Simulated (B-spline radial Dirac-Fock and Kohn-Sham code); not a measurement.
**Compton profile of At⁸²⁺**

System: At⁸²⁺ in the configuration [He] 2s1.

Calculated with an atomic code on a B-spline grid, using the impulse approximation on relativistic Hartree-Fock (Dirac-Fock) wave functions, averaged over the configuration. pz is in atomic units of momentum; subshell profiles are per electron, for a selection of subshells; open shells are spread over both j values by their weights.

| pz | J total | J 1s1/2 | J 2s1/2 |
| --- | --- | --- | --- |
| 6.3 | 0.04120 | 0.00822 | 0.0248 |
| 8.7 | 0.03825 | 0.00812 | 0.0220 |
| 12 | 0.03354 | 0.00794 | 0.0177 |
| 16 | 0.02774 | 0.00766 | 0.0124 |
| 23 | 0.01962 | 0.00703 | 0.00555 |
| 31 | 0.01428 | 0.00619 | 0.00191 |
| 43 | 0.01050 | 0.00485 | 0.000792 |

Question: What is the peak value J(0), and which subshell contributes most to it?

Answer: J(0) = 0.04489. The 2s1/2 subshell gives the largest part, 63 %.

Mean momentum ⟨p⟩ by subshell (a.u.): 1s1/2 96.7, 2s1/2 36.3.
